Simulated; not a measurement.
Ionisation ladder of lutetium, from Lu to Lu4+. Each ion is in the ground configuration listed by NIST, and IE = E(next ion) - E(this ion). Method: Dirac Kohn-Sham, PBEsol, spin-unpolarised, spherical densities, finite nucleus; open shells fill j = l - 1/2 first; Fermi nuclear charge, rms radius 5.37 fm; computed with a radial shooting solver on a logarithmic mesh with Libxc functionals.

species      configuration  E (hartree)  IE, Delta-SCF (eV)  -e(HOMO) (eV)   HOMO  <r> HOMO (bohr)  IE, NIST (eV)       kind  error (eV)
Lu       [Xe] 4f14 5d1 6s2  -14574.7333               5.488          1.888  5d3/2             2.83          5.426       exp.      +0.063
Lu+          [Xe] 4f14 6s2  -14574.5316              14.288         11.081  6s1/2             3.26          14.13  semi-emp.      +0.158
Lu2+         [Xe] 4f14 6s1  -14574.0065              20.920         17.551  6s1/2             3.05         20.959       exp.      -0.039
Lu3+             [Xe] 4f14  -14573.2377              45.943         35.521  4f7/2            0.723          45.25  semi-emp.      +0.694
Lu4+             [Xe] 4f13  -14571.5494              68.393         56.782  4f7/2            0.688           66.8  semi-emp.      +1.593

Reference values: NIST Atomic Spectra Database (exp. = measured, semi-emp. = semi-empirical, theory = theoretical value adopted there). The ionisation energy per charge of the ion left behind rises most, in proportion, at Lu3+ ([Xe] 4f14), from 6.973 to 11.486 eV. Against the entries that are not theoretical the mean signed error is +1.2 % and the largest +2.4 %. Spin polarisation and multiplet splitting are left out, so open shells lie too high by an amount that depends on their filling.

Beside tabulated values, note that spin-unpolarised runs miss the spin-polarisation part of the exchange energy of open shells.

Timing: 6 timed runs behind this took 0.1 to 2.5 s of wall time each (median 0.12 s), on one thread (processor not recorded).
